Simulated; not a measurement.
Reactions of `CC=C1C=CC=C1`.

Gas-phase electronic energies from the program, PBE0-D4/def2-TZVP geometries. CCSD(T)/CBS is the MP2 limit (def2-TZVPP, def2-QZVPP) plus CCSD(T) − MP2 in def2-TZVPP, frozen cores. This one scheme is used for every species, atoms too. No spin–orbit coupling; open shells (•) take unrestricted orbitals. Spin–orbit coupling would lower the free atoms: a little for C. One conformer a species, not always the lowest.

Question: Order these by ΔE at CCSD(T)/CBS, lowest first. (Estimate.)
A. `CC=C1C=CC=C1` → `C1[C@H]2[C@@H]3[C@H]2[C@@H]2[C@H]1[C@H]32`
B. `CC=C1C=CC=C1` + H₂ → `C=C1C=CC=C1` + CH₄
C. `CC=C1C=CC=C1` → `C=C1C=CC=C1` + `[CH2]` (triplet)
D. `CC=C1C=CC=C1` + `[CH2]1[AlH][AlH]1` → `C[CH]1[AlH][AlH]1` + `C=C1C=CC=C1`
E. `CC=C1C=CC=C1` → `C1=C[C@H]2C=C[C@@H]1C2`
F. `CC=C1C=CC=C1` → 7 C• + 8 H•
G. `CC=C1C=CC=C1` + `O[SiH](F)S` → `CO[SiH](F)S` + `C=C1C=CC=C1`

Answer: B (-54.4 kJ/mol), D (+25.9 kJ/mol), E (+55.6 kJ/mol), G (+73.5 kJ/mol), A (+152.2 kJ/mol), C (+448.8 kJ/mol), F (+6813.1 kJ/mol).

Largest T1 diagnostic: 0.014, for `[CH2]1[AlH][AlH]1`.

Wall times of runs on species here: PBE0-D4/def2-TZVP vibrational analysis (11 runs), 0.15 s to 3.8 min each. They ran on 2 to 4 threads of various AMD EPYC, Arm Neoverse and Intel Xeon processors (where recorded), plus one NVIDIA H100 GPU for 3 of the runs. Some shared hosts and GPUs; development build.
